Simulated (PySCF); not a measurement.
## Removing an electron from `C=CC[Se]CC`

Species: C5H10Se.
Cartesian coordinates in Å at the PBE0-D3(BJ)/def2-SVP level; atoms count from 1:
```
atom  x, y, z in Å
C1     2.173    0.020    2.067
C2     1.471    0.101    0.936
C3     1.160   -1.052    0.048
Se4   -0.721   -1.626    0.084
C5    -1.505   -0.131   -0.908
C6    -2.038    0.994   -0.043
H7     2.579   -0.936    2.416
H8     2.363    0.899    2.688
H9     1.082    1.077    0.620
H10    1.725   -1.948    0.345
H11    1.397   -0.835   -1.005
H12   -0.734    0.220   -1.612
H13   -2.307   -0.577   -1.516
H14   -2.821    0.632    0.641
H15   -1.247    1.442    0.575
H16   -2.477    1.791   -0.668
```

Level: wB97X-D/def2-SVPD (PySCF). Frontier orbitals with their largest atomic shares (Löwdin; up to four atoms above 4 %):

```
orbital  ε (eV)                           main atoms
 HOMO−3  -11.49  C3 18 %, C5 17 %, Se4 12 %, C6 11 %
 HOMO−2  -10.42    Se4 42 %, C5 20 %, C6 8 %, C3 7 %
 HOMO−1   -9.23  C1 31 %, C2 26 %, Se4 18 %, C3 11 %
   HOMO   -7.89                                    ?
   LUMO    1.31   Se4 38 %, C1 18 %, C2 16 %, C3 9 %
 LUMO+1    1.96            Se4 72 %, C5 5 %, H10 4 %
 LUMO+2    2.17    Se4 59 %, H11 8 %, C2 7 %, C1 6 %
```

Question: What vertical ionisation energy does ΔSCF give, and how far is −ε(HOMO) from it?

Answer: ΔSCF: 8.10 eV (781 kJ/mol; threshold wavelength 153 nm); ⟨S²⟩ of the doublet left behind is 0.754, against 0.75 for a pure doublet. −ε(HOMO) is 7.89 eV, 0.21 eV below it. For the exact functional −ε(HOMO) would equal the first vertical ionisation energy; wB97X-D (range-separated hybrid) comes within 0.21 eV of that here.

Question: On which atoms does the HOMO lie?

Answer: Se4 (selenium bonded to 2 C) 72 %, C5 (sp3 carbon bound to selenium) 8 %, C3 (sp3 carbon bound to selenium) 8 %, so more than half of it is on one atom. The HOMO−1 lies 1.34 eV lower.

Question: What kinetic energy would electrons from this vertical process carry with He I light (21.218 eV)?

Answer: 21.22 − 8.10 = 13.12 eV.

Question: Shift the occupied levels rigidly so that −ε(HOMO) equals the ΔSCF value. What binding energies result?

Answer: The shift is +0.21 eV: HOMO 8.10, HOMO−1 9.44, HOMO−2 10.63, HOMO−3 11.70 eV. A rigid shift is only a rough guide to the deeper ionisations.

The structure is a single PBE0-D3(BJ)/def2-SVP conformer in the gas phase; no vibrational or solvent corrections. The calculation is non-relativistic, for selenium too.

Timing: the TDDFT wB97X-D/def2-SVPD run behind this (16 atoms in its input) took 92 s (wall time) on one thread (processor not recorded).
